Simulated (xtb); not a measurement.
xtb input (GFN-FF):

```bash
xtb mol.xyz --gfnff --opt tight --chrg 1 --uhf 0
```
mol.xyz:
```
2

Zn    -0.00000000    -0.00000000    -0.74981373
Cl     0.00000000     0.00000000     1.32320071
```

Output:

```
           -------------------------------------------------
          |                Calculation Setup                |
           -------------------------------------------------

          ==================== Thresholds ====================
          CN  :   150.00000
          rep :   500.00000
          disp:  2500.00000
          HB1 :   250.00000
          HB2 :   450.00000

          Pauling EN used:
          Z :17  EN :  3.16
          Z :30  EN :  1.65
          electric field strengths (au): 0.000

           -------------------------------------------------
          |           Force Field Initialization            |
           -------------------------------------------------

          distances ...
          ----------------------------------------
          generating topology and atomic info file ...
          pair mat ...
          computing topology distances matrix with Floyd-Warshall algo ...
          making topology EEQ charges ...
          #fragments for EEQ constrain: 1
          ----------------------------------------
          generating topology and atomic info file ...
          pair mat ...
          computing topology distances matrix with Floyd-Warshall algo ...
          making topology EEQ charges ...
          #fragments for EEQ constrain: 1
          rings ...
          # BATM   0
          # H in HB   0
          doing iterative Hueckel for 1 subsystem(s) ...

  atom   neighbors  erfCN metchar sp-hybrid imet pi  qest     coordinates
    1  Zn      1    0.98   0.02         2    2    0   0.424   -0.000000   -0.000000   -1.416943
    2  Cl      1    0.98   0.00         0    0    0   0.576    0.000000    0.000000    2.500487

          #atoms :   2
          #bonds :   1
          #angl  :   0
          #tors  :   0
          #nmol  :   1
          #optfrag :   1
           -------------------------------------------------
          |                   G F N - F F                   |
          |          A general generic force-field          |
          |                  Version 1.0.3                  |
           -------------------------------------------------
          Number of HB bonds (bound hydrogen)     0
          Number of HB bonds (unbound hydrogen)   0
          Number of XB bonds                      0

 E+G (total)                   0 d,  0 h,  0 min,  0.000 sec
 distance/D3 list               ...        0 min,  0.000 sec (  1.118%)
 non bonded repulsion           ...        0 min,  0.000 sec ( 14.585%)
[...]

........................................................................
.............................. CYCLE    6 ..............................
........................................................................
     iter. time                 ...        0 min,  0.000 sec
 * total energy  :     1.3892386 Eh     change       -0.2581813E-05 Eh
   gradient norm :     0.0000231 Eh/α   predicted    -0.1649192E-05 ( -36.12%)
   displ. norm   :     0.0003551 α      lambda       -0.5054825E-08
   maximum displ.:     0.0003551 α      in ANC's #1, #1, #1, ...

........................................................................
.............................. CYCLE    7 ..............................
........................................................................
     iter. time                 ...        0 min,  0.000 sec
 * total energy  :     1.3892386 Eh     change       -0.4051112E-08 Eh
   gradient norm :     0.0000003 Eh/α   predicted    -0.2734211E-08 ( -32.51%)
   displ. norm   :     0.0000044 α      lambda        0.2509337E-08
   maximum displ.:     0.0000044 α      in ANC's #1, #1, #1, ...

   *** GEOMETRY OPTIMIZATION CONVERGED AFTER 7 ITERATIONS ***

------------------------------------------------------------------------
 total energy gain   :        -0.0075598 Eh       -4.7439 kcal/mol
 total RMSD          :         0.2814483 a0        0.1489 Å
 total power (kW/mol):        -2.8354754 (step)********** (real)
------------------------------------------------------------------------

 ANCopt (total)                0 d,  0 h,  0 min,  0.001 sec
 optimizer setup                ...        0 min,  0.000 sec ( 12.538%)
 model hessian                  ...        0 min,  0.000 sec (  4.053%)
 ANC generation                 ...        0 min,  0.000 sec ( 13.221%)
 coordinate transformation      ...        0 min,  0.000 sec (  2.493%)
 single point calculation       ...        0 min,  0.000 sec ( 11.207%)
 optimization log               ...        0 min,  0.000 sec ( 12.081%)
 hessian update                 ...        0 min,  0.000 sec (  1.330%)
 rational function              ...        0 min,  0.000 sec ( 20.250%)

================
 final structure:
================
2
 xtb: 6.7.1 (edcfbbe)
Zn          -0.00000000000000       -0.00000000000000       -0.89874977927095
Cl           0.00000000000000       -0.00000000000000        1.47213675927095
Note: The following floating-point exceptions are signalling: IEEE_UNDERFLOW_FLAG IEEE_DENORMAL
normal termination of xtb

 Bond Distances (Angstroems)
 ---------------------------
Zn1-Cl2=2.3709       Cl2-Zn1=2.3709
 Zn Cl Rav=2.3709 sigma=0.0000  Rmin=2.3709  Rmax=2.3709     1

 selected bond angles (degree)
 --------------------

 selected dihedral angles (degree)
 ---------------------------------

           -------------------------------------------------
          |                Final Singlepoint                |
           -------------------------------------------------
         :::::::::::::::::::::::::::::::::::::::::::::::::::::
         ::                     SUMMARY                     ::
         :::::::::::::::::::::::::::::::::::::::::::::::::::::
         :: total energy               1.389238633678 Eh    ::
         :: gradient norm              0.000000286582 Eh/a0 ::
         ::.................................................::
         :: bond energy               -0.035543363207 Eh    ::
         :: angle energy               0.000000000000 Eh    ::
         :: torsion energy             0.000000000000 Eh    ::
         :: repulsion energy           0.000462499285 Eh    ::
         :: electrostat energy         1.424868917595 Eh    ::
         :: dispersion energy         -0.000549419995 Eh    ::
         :: HB energy                  0.000000000000 Eh    ::
         :: XB energy                  0.000000000000 Eh    ::
         :: bonded atm energy          0.000000000000 Eh    ::
         :: external energy            0.000000000000 Eh    ::
         :: add. restraining           0.000000000000 Eh    ::
         :: total charge               1.000000000000 e     ::
         :::::::::::::::::::::::::::::::::::::::::::::::::::::

           -------------------------------------------------
          |                Property Printout                |
           -------------------------------------------------

molecular dipole:
                 x           y           z       tot (Debye)
 q only:       -0.000      -0.000       0.863       2.193
           -------------------------------------------------
          |                Geometry Summary                 |
           -------------------------------------------------

      molecular mass/u    :      100.8307201
   center of mass at/Å    :       -0.0000000      -0.0000000      -0.0651259
  moments of inertia/u·Å² :       -0.1722118E-47   0.1292145E+03   0.1292145E+03
rotational constants/cm⁻¹ :       -0.9788896E+49   0.1304624E+00   0.1304624E+00

optimized geometry written to: xtbopt.xyz

           -------------------------------------------------
          | TOTAL ENERGY                1.389238633678 Eh   |
          | GRADIENT NORM               0.000000286582 Eh/α |
           -------------------------------------------------
########################################################################
[WARNING] Runtime exception occurred
-1- gfnff_setup: Could not read topology file.
########################################################################

------------------------------------------------------------------------
------------------------------------------------------------------------
 total:
 SCF:
 ANC optimizer:
```
